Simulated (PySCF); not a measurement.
Match each property card to its molecule.

Structures:
1. `C=C(F)[Si]1(C[SiH3])[SiH2]O[SiH2]1`
2. `CC[P@@](C)(=O)CC(F)(F)F`
3. `C/C(F)=P\c1cccnc1`
4. `CC(=O)C([SiH3])([SiH3])[Si@H](C)N`

Card P (geometry GFN2-xTB):
- Rotational constants A, B, C: 2.744, 0.675, 0.608 GHz
- Dipole moment (PBE0/pcSseg-1): 2.36 D
- 13C chemical shifts (computed TMS as zero) by class (GIAO PBE0/pcSseg-1): 242.3 (1 C), 160.2 (1 C), 155.5 (1 C), 147.1 (1 C), 142.5 (1 C), 128.0 (1 C), 25.6 (1 C) ppm
- Point group: C1
- HOMO energy (PBE0/pcSseg-1): -7.00 eV

Card Q (geometry GFN2-xTB):
* Rotational constants A, B, C: 0.875, 0.712, 0.497 GHz
* 13C chemical shifts (computed TMS as zero) by class (GIAO PBE0/pcSseg-1): 183.2 (1 C), 112.3 (1 C), -9.7 (1 C) ppm
* Dipole moment (PBE0/pcSseg-1): 3.19 D
* HOMO energy (PBE0/pcSseg-1): -7.35 eV

Card R (geometry GFN2-xTB):
* Rotational constants A, B, C: 1.795, 0.742, 0.681 GHz
* Isotropic shieldings of nuclei other than C and H, by class (GIAO PBE0/pcSseg-1): 234 (1 O), 245 (3 F), 306 (1 P) ppm
* Point group: C1
* Dipole moment (PBE0/pcSseg-1): 2.11 D

Card S (geometry GFN2-xTB):
* Rotational constants A, B, C: 1.125, 0.856, 0.747 GHz
* Isotropic shieldings of nuclei other than C and H, by class (GIAO PBE0/pcSseg-1): 245 (1 N), -318 (1 O), 373 (1 Si), 415 (1 Si), 418 (1 Si) ppm
* HOMO energy (PBE0/pcSseg-1): -7.24 eV
* Point group: C1

All species are isolated and taken at one optimised geometry, non-relativistic unless stated; the electronic structure was computed with PySCF and density fitting. NMR classes are plain means over equivalent atoms (diastereotopic ones count apart unless rotation or inversion swaps them), as if these changed places fast.

Which card belongs to which structure?

P = 3, Q = 1, R = 2, S = 4. What ties each card to its structure:
- 1 (card Q), C3H11FOSi4, monoisotopic mass 194.0 u, 9 heavy atoms: 3 C in 3 classes; the least shielded carbon (183.2 ppm) is a vinylic C–F carbon; an asymmetric top with C = 0.497 GHz, the lowest such constant on the cards; dipole 3.19 D.
- 2 (card R), C5H10F3OP, monoisotopic mass 174.0 u, 10 heavy atoms: an asymmetric top with C = 0.681 GHz; dipole 2.11 D.
- 3 (card P), C7H7FNP, monoisotopic mass 155.0 u, 10 heavy atoms: 7 C in 7 classes; the least shielded carbon (242.3 ppm) is a carbon bonded to C, F and P; an asymmetric top with C = 0.608 GHz; dipole 2.36 D.
- 4 (card S), C4H15NOSi3, monoisotopic mass 177.0 u, 9 heavy atoms: an asymmetric top with C = 0.747 GHz, the highest such constant on the cards.

Time and hardware: 4 timed runs behind this (PBE0/pcSseg-1 NMR shielding; inputs of 17 to 24 atoms) took 52 s to 2.5 min of wall time each, on one thread of various Arm Neoverse and Intel Xeon processors (where recorded). Some hosts were shared with other jobs, which can slow a run.
